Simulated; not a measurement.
Reactions of CH3BrSZn, SMILES `C[S][Zn][Br]`.

Isolated molecules relaxed with PBE0-D4/def2-TZVP; ΔE leaves out vibrations. CCSD(T)/CBS is the MP2 limit (def2-TZVPP, def2-QZVPP) plus CCSD(T) − MP2 in def2-TZVPP, frozen cores. This one scheme is used for every species. DFT in def2-TZVPP. def2 core potentials past Kr. For Br, Sn outer-core shells are correlated without core-valence functions, which leaves a few kJ/mol of doubt a bond. Scalar relativity is left out up to krypton. One conformer a species, not always the lowest. Close contacts that the SMILES don't draw, and that count in the energies: Zn···O 2.23 Å in `OC[O][Zn][Br]`.

| reaction | PBE-D4 (kJ/mol) | CCSD/CBS(def2) (kJ/mol) |
| --- | --- | --- |
| `C[S][Zn][Br]` + propane → `C[S][Zn][CH](C)C` + HBr | 172 | 198 |
| `C[S][Zn][Br]` + `OCO[SiH2]O` → `OC[O][Zn][Br]` + `CS[SiH2]O` | 67 | 73 |
| `C[S][Zn][Br]` + `Cl[Si]Br` → `[Br][Zn][Br]` + `CS[Si]Cl` | -35 | -41 |
| `C[S][Zn][Br]` + `[F][Sn][O][SiH3]` → `[F][Zn][Br]` + `C[S][Sn][O][SiH3]` | 33 | 35 |
| `C[S][Zn][Br]` + H₂ → `[ZnH][Br]` + CH₃SH | 56 | 59 |
| `C[S][Zn][Br]` + H–F → `C[S][Zn][F]` + HBr | 72 | 83 |

Task: Give the CCSD(T)/CBS values in the same order. (Best estimate.)

Result: The calculation gave: 191, 70, -41, 32, 63, 82 kJ/mol.

Largest T1 diagnostic: 0.016, for `[F][Sn][O][SiH3]`.

Wall times of runs on species here: PBE0-D4/def2-TZVP vibrational analysis (14 runs), 0.15 s to 3.6 min each. They ran on 2 to 4 threads of various AMD EPYC, Arm Neoverse and Intel Xeon processors (where recorded), plus one NVIDIA H100 GPU for one of the runs. Some shared hosts and GPUs; development build.
